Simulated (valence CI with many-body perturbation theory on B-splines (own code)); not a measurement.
Results of a calculation; reference values are marked as such.
## A CI+MBPT run for At⁵³⁺

The program does CI of the valence electrons with many-body perturbation theory for a frozen closed Dirac-Fock core.

Command, and the settings that its task file holds:

```sh
python run_cv.py task.json out
```

```
atom At  Z=85  mass_number=210  rms_radius_fm=5.5391
core [Ar] 3d10
valence 4s2 5p2
avg = 1
basis = S
breit = 1
cap = 10000
capref = 1200
cscale = 1
de = 0.0
dress = 0
eps = 2e-08
extrap = 1
h = 0.27
hh = 1
l2 = 3
lcore = 6
maxit = 60
n2 = 5
natural = 1
nlev = 21
nno = [3, 3, 3, 2, 1]
nroot = 26
nsp = [3, 3, 2, 1, 0]
pt2 = 1
qed = 1
rpa = 1
s1 = 1
s2 = 1
s3 = 1
screen = 1
tol = 2e-05
whole = 1
```

Task: What became of the run, and why?

Result: It gave no result: the start configuration must fill the lowest shells above the core. The program said: "5p is not the lowest shell of its kind above the core".

Cost: the calculation behind this lasted 0.3 s of wall time on one thread of Arm Neoverse V2. The host was shared with other jobs, which can slow a run.
